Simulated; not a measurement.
The gradient vanishes at this geometry of GeHF.

```xyz
3

Ge     0.0000     0.0000     0.0291
H      0.0000     0.0000     1.8156
F      0.0000     0.0000    -1.8447
```
Charge 0, spin multiplicity 1.

Problem. Is this stationary point a minimum or a saddle point for frozen-core CCSD(T)/def2-TZVP, restricted? Give the evidence from the Hessian.

Solution. Saddle of order 2, 1358i, 1358i cm⁻¹. Modes (cm⁻¹): 1358i, 1358i, 474, 1371. The lowest imaginary mode moves mainly H2. Stepping along it and relaxing lowers the energy by 72.9 kcal/mol: the bonds are kept, in a shape that is bent, 95° (that point against this one: Ge–H 1.60 against 1.79 Å; F–Ge 1.75 against 1.87 Å; sorted bond angles differing by up to 85°), and the point group is then Cs (minimum). The log notes that the restricted HF determinant, a minimum among restricted ones, is lowered by spin polarisation, as is common in HF with low-lying triplets, stretched bonds or diradicals.
